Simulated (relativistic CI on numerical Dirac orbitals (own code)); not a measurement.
Calculated at this level of theory: Dirac-Coulomb-Breit CI, orbitals from a KLI potential per configuration, model QED (radiative potential, 1s self-energy scaled to tabulated hydrogen-like ionisation energies), unscaled Slater integrals (own radial code, finite nucleus).

Configurations in the expansion (outside the closed core [Kr] 4d10): 4f¹⁴5s²5p², 4f¹⁴5s5p³, 4f¹⁴5s²5p5d, 4f¹⁴5p⁴, 4f¹⁴5s²5d², 4f¹⁴5s5p²5d, 4f¹⁴5s²5p5f, 4f¹⁴5s²5p5g, 4f¹⁴5p²5d², 4f¹⁴5s5p²5f, 4f¹⁴5s²5f², 4f¹²5s²5p⁴, 4f¹³5s²5p³, 4f¹⁴5p³5d, 4f¹³5s5p⁴, 4f¹⁴5s5p5d², 4f¹⁴5s5p²5g, 4f¹⁴5s²5d5f, 4f¹⁴5s²5p6s, 4f¹⁴5s²5d6s, 4f¹⁴5s²5g², 4f¹⁴5p²5f², 4f¹⁴5s²5p6p, 4f¹⁴5p³5f, 4f¹⁴5s²5d5g, 4f¹⁴5s5p5d5f, 4f¹³5s5p³5d, 4f¹⁴5p³6s, 4f¹³5s²5p²5d, 4f¹³5s²5p5d², 4f¹⁴5s5p5d6s, 4f¹⁴5s5p²6s, 4f¹⁴5s²5f6s, 4f¹⁴5s²5p6d, 4f¹⁴5p²5g², 4f¹⁴5s²6s². Levels of other configurations are missing.

At this charge energies of transitions that change n are usually good to better than 1 %, and those within a shell (Δn = 0) to a few per cent.

Outline of the computed level scheme of Bk XXXIV. Lowest level of each configuration: 4f¹⁴5s²5p² ³P0 at 0.000 eV; 4f¹⁴5s5p³ ³P°2 at 173.869 eV; 4f¹⁴5s²5p5d ³F°2 at 217.441 eV; 4f¹⁴5s5p²5d ³D1 at 295.292 eV; 4f¹³5s²5p³ ³G5 at 361.416 eV; 4f¹⁴5p⁴ ³P2 at 361.891 eV; 4f¹⁴5s²5p5f ³G3 at 384.025 eV.

Some strong electric-dipole decays among the lowest 45 levels: 4f¹⁴5s²5p5d ³D°1 → 4f¹⁴5s²5p² ³P0 (2.5e+12 s⁻¹); 4f¹⁴5s²5p5d ³P°0 → 4f¹⁴5s²5p² ³P1 (1.8e+12 s⁻¹); 4f¹⁴5s²5p5d ³F°3 → 4f¹⁴5s²5p² ¹D2 (1.7e+12 s⁻¹); 4f¹⁴5s²5p5d ³P°1 → 4f¹⁴5s²5p² ³P1 (1.6e+12 s⁻¹); 4f¹⁴5s²5p5d ³D°2 → 4f¹⁴5s²5p² ¹D2 (1.2e+12 s⁻¹); 4f¹⁴5s5p³ ¹D°2 → 4f¹⁴5s²5p² ¹D2 (1.0e+12 s⁻¹); 4f¹⁴5s5p³ ³P°2 → 4f¹⁴5s²5p² ³P2 (1.0e+12 s⁻¹); 4f¹⁴5s²5p5d ³D°3 → 4f¹⁴5s²5p² ³P2 (9.7e+11 s⁻¹).

LS names give the leading component of a level, which can be under half, so a name can repeat, a term be missing and a line seem to break the LS rules.

Timing: the calculation behind this needed 4.5 s on one thread (processor not recorded).
